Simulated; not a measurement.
Reactions of C4H6O (`C=CCC=O`).

Isolated molecules relaxed with PBE0-D4/def2-TZVP; ΔE leaves out vibrations. CBS: MP2 limit from def2 TZ/QZ plus the TZ coupled-cluster correction, frozen cores. This one scheme is used for every species. For Ga outer-core shells are correlated without core-valence functions, which leaves a few kJ/mol of doubt a bond. Scalar relativity is left out up to krypton. Each species was taken in one conformer, which may not be the lowest.

| reaction | CCSD/CBS(def2) (kcal/mol) | CCSD(T)/CBS(def2) (kcal/mol) |
| --- | --- | --- |
| `C=CCC=O` + `C=CN[SiH3]` → `C=CCN([SiH3])C=C` + `C=O` | 13.1 | 12.3 |
| `C=CCC=O` + `BS` → `BSC=O` + `C=CC` | -1.3 | -2.3 |
| `C=CCC=O` + `[SH][GaH2]` → `O=C[S][GaH2]` + `C=CC` | -0.7 | -2.0 |
| `C=CCC=O` + HCl → `O=CCCl` + `C=C` | 9.4 | 9.4 |
| `C=CCC=O` + `OCCO` → `C=COCCO` + `CC=O` | 2.1 | 1.8 |
| `C=CCC=O` + `CC(=O)O` → `C=CCOC(C)=O` + `C=O` | 16.4 | 16.1 |
| `C=CCC=O` + `O=CO` → `C=COC=O` + `CC=O` | 10.4 | 10.2 |

Largest T1 diagnostic: 0.018, for `BSC=O`.

Wall-clock times of runs on species here: PBE0-D4/def2-TZVP vibrational analysis (14 runs), 1.5 s to 2.3 min each. They ran on 2 to 4 threads of various AMD EPYC and Arm Neoverse processors (where recorded), plus one NVIDIA H100 GPU for one of the runs. Some shared hosts and GPUs; development build.
